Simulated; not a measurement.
Vertical singlet–triplet gap (eV) of eight halogen compounds: PBE beside PBE0, computed with an electronic-structure code for isolated molecules in the bases named; differences from unrounded values. The eight are the first of their class met in an unordered collection, after screening for sound electronic states; none was chosen by its value. Functionals give these values as differences of separate SCF runs (ΔSCF), EOM-CCSD as a root; each molecule has one DFT geometry for both levels.

```tsv
molecule	basis	PBE0	PBE	difference
(E)-1-chloro-1-fluoroprop-1-ene (C3H4ClF), SMILES C/C=C(\F)Cl	def2-SVPD	4.14	4.23	0.09
C3H4BrF, SMILES C/C(F)=C\Br	def2-SVPD	4.03	4.09	0.06
1-chlorocyclobutene (C4H5Cl), SMILES ClC1=CCC1	def2-SVPD	3.90	4.02	0.12
(E)-1-bromo-2-chloro-1-fluoroethene (C2HBrClF), SMILES F/C(Br)=C\Cl	def2-SVPD	3.92	3.97	0.06
(Z)-1-bromobut-1-en-3-yne (C4H3Br), SMILES C#C/C=C\Br	def2-SVPD	3.17	3.18	0.00
C3H4BrF, SMILES FC1(Br)CC1	def2-SVPD	5.16	4.88	-0.28
C₃H₄ClF, SMILES C/C(Cl)=C\F	def2-SVPD	4.01	4.09	0.08
F6S, SMILES FS(F)(F)(F)(F)F	def2-SVPD	7.39	6.19	-1.20
```

PBE lies below PBE0 in 2 and above it in 5 of the eight; the mean signed difference is -0.13 and the largest -1.20 eV.
